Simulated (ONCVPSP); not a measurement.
Th, ONCV: configuration errors across variants

```json
{
  "Element": "Th (Z = 90)",
  "Generator": "ONCVPSP 4.0.1",
  "Type": "optimised norm-conserving Vanderbilt (ONCV)",
  "Functional": "LDA (Perdew-Wang 92)",
  "Relativity": "scalar-relativistic",
  "Frozen core": "[Xe] 4f14 5d10",
  "Valence charge": "12",
  "Reference configuration": "6s2 6p6 6d2.5 7s1.5",
  "Partial waves": "6s+7s: rc 2.80 bohr, ncon 4, nbas 8, qcut 4.4 1/bohr, 2 projectors; 6p: rc 2.95 bohr, ncon 3, nbas 6, qcut 4.5 1/bohr, 2 projectors, debl 1.7 Ha; 6d: rc 4.00 bohr, ncon 4, nbas 9, qcut 3.2 1/bohr, 2 projectors, debl 2.7 Ha; f scattering state at 0.13 Ha: rc 3.95 bohr, ncon 3, nbas 6, qcut 2.7 1/bohr, 1 projector",
  "Local potential": "polynomial inside 2.20 bohr (lpopt 5, dvloc0 0 Ha)",
  "Core correction": "none"
}
```

In the f channel the program set the typed energies aside and used -0.129 Ha.

All-electron excitation energies from the reference (eV): (1) 6s2 6p6 6d2 7s2 -0.705; (2) 6s2 6p6 6d2 7s1 6.383; (3) 6s2 6p6 6d2 7s0 18.857; (4) 6s1 6p6 6d2 7s2 50.469.

Errors AE − PS in meV (a dash: test not solved or not reliable):

```tsv
change	(1)	(2)	(3)	(4)	bound ghosts	GHOST(+) flags above zero
base	+1.8	-0.8	-14	-263	none	s
s: qcut 3.7	+1.5	-0.8	-15	-332	none	s
s: qcut 4.2	+1.7	-0.8	-14	-283	none	none
s: qcut 5.1	+2.0	-0.8	-13	-200	none	s
s: qcut 5.6	+2.1	-0.8	-12	-163	none	s
s: qcut 6.6	+2.5	-0.8	-11	-31	none	s
```

Problem. Give the same row for: s: qcut 2.7.

Solution. +1.3, -0.7, -16, -365; bound ghosts: none; GHOST(+) flags above zero: s.

Cost: 7 timed runs behind this needed 5.7 to 5.9 s of wall time each (median 5.8 s), on one thread (processor not recorded).
